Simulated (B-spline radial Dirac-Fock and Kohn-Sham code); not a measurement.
Am 3d3/2: cross section and angular parameters

System: atomic americium, [Rn] 5f7 7s2; threshold 4096.0 eV (tabulated edge). These are calculated numbers from a radial B-spline solver; the model is Dirac-Hartree-Slater photoionisation with a Latter tail; cross sections with all multipoles, angular parameters from the dipole term and its interference with E2.

```
hν (eV)  σ (kb)      β       γ      δ
 5414.7    78.2  0.908  -0.319  0.018
   5710    67.4  0.985  -0.273  0.036
   6000    58.6  1.045  -0.216  0.051
   6820    40.6  1.163  -0.027  0.082
   9020    17.7  1.298   0.496  0.128
  11000    9.54  1.334   0.914  0.153
  12000       ?      ?       ?      ?
  12600    6.18  1.338   1.208  0.171
```

**Question.** Give the values at 12000 eV.

**Answer.** σ = 7.23 kb, β = 1.338, γ = 1.102, δ = 0.165.
